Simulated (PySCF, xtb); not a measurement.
C4H7BO2, SMILES C=C=COB(O)C. Other conformers were not sampled.

Harmonic wavenumbers (cm⁻¹) from GFN2-xTB (xtb 6.7.1) at its own minimum, in rising order: 45, 61, 103, 153, 222, 270, 287, 452, 472, 524, 532, 595, 786, 847, 858, 876, 884, 944, 986, 1025, 1191, 1217, 1298, 1314, 1388, 1441, 1493, 1498, 2085, 3007, 3018, 3027, 3062, 3065, 3070, 3669.

Task: What does B3LYP-D3(BJ)/def2-SVP (PySCF) give at its own minimum? (An estimate is asked for; the answer gives what the named calculation found.)

Result: 22, 54, 120, 142, 254, 300, 318, 483, 512, 535, 565, 644, 828, 860, 892, 902, 904, 989, 1007, 1053, 1203, 1282, 1368, 1385, 1405, 1448, 1458, 1485, 2082, 3023, 3092, 3098, 3130, 3168, 3178, 3884. Paired by order, the mean absolute difference is 42 cm⁻¹ and the zero-point energies are 65.4 and 67.3 kcal/mol.
